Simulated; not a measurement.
Values are calculated unless marked as measured or tabulated.
The thulium ion Tm3+, configuration [Xe] 4f12 (the NIST ground configuration). Code: a radial shooting solver on a logarithmic mesh with Libxc functionals. Model: Dirac Kohn-Sham, PBE, spin-unpolarised, spherical densities, point nucleus; open shells fill j = l - 1/2 first.

Unscreened Slater integrals over Kohn-Sham orbitals (cm^-1). Large and small components are both included. Empty in this configuration: 5d3/2.

| integral | value |
|---|---|
| F0(4f7/2,4f7/2) | 271570 |
| F2(4f7/2,4f7/2) | 127220 |
| F4(4f7/2,4f7/2) | 79460 |
| F6(4f7/2,4f7/2) | 57064 |
| F0(4f7/2,4f5/2) | 273820 |
| F2(4f7/2,4f5/2) | 128390 |
| F4(4f7/2,4f5/2) | 80210 |
| G2(4f7/2,4f5/2) | 128020 |
| G4(4f7/2,4f5/2) | 79992 |
| G6(4f7/2,4f5/2) | 57456 |
| F0(4f7/2,5p3/2) | 165490 |
| F2(4f7/2,5p3/2) | 55009 |
| G2(4f7/2,5p3/2) | 28008 |
| G4(4f7/2,5p3/2) | 21644 |
| F0(4f7/2,5p1/2) | 175270 |
| G4(4f7/2,5p1/2) | 25441 |
| F0(4f7/2,5d3/2) | 123810 |
| F2(4f7/2,5d3/2) | 30624 |
| G3(4f7/2,5d3/2) | 11937 |
| G5(4f7/2,5d3/2) | 9004.4 |
| F0(4f5/2,4f5/2) | 276110 |
| F2(4f5/2,4f5/2) | 129600 |
| F4(4f5/2,4f5/2) | 80992 |
| F0(4f5/2,5p3/2) | 166010 |
| F2(4f5/2,5p3/2) | 54480 |
| G2(4f5/2,5p3/2) | 27191 |
| G4(4f5/2,5p3/2) | 21109 |
| F0(4f5/2,5p1/2) | 175880 |
| G2(4f5/2,5p1/2) | 32514 |
| F0(4f5/2,5d3/2) | 124040 |
| F2(4f5/2,5d3/2) | 30152 |
| G1(4f5/2,5d3/2) | 14489 |
| G3(4f5/2,5d3/2) | 11528 |
| F0(5p3/2,5p3/2) | 137100 |
| F2(5p3/2,5p3/2) | 73956 |
| F0(5p3/2,5p1/2) | 141720 |
| G2(5p3/2,5p1/2) | 75354 |
| F0(5p3/2,5d3/2) | 111560 |
| F2(5p3/2,5d3/2) | 54519 |
| G1(5p3/2,5d3/2) | 65085 |
| G3(5p3/2,5d3/2) | 40038 |
| F0(5p1/2,5p1/2) | 147020 |
| F0(5p1/2,5d3/2) | 113740 |
| G1(5p1/2,5d3/2) | 60429 |
| F0(5d3/2,5d3/2) | 97066 |
| F2(5d3/2,5d3/2) | 50738 |

Run time: the run behind this needed 0.22 s of wall time on one thread (processor not recorded).
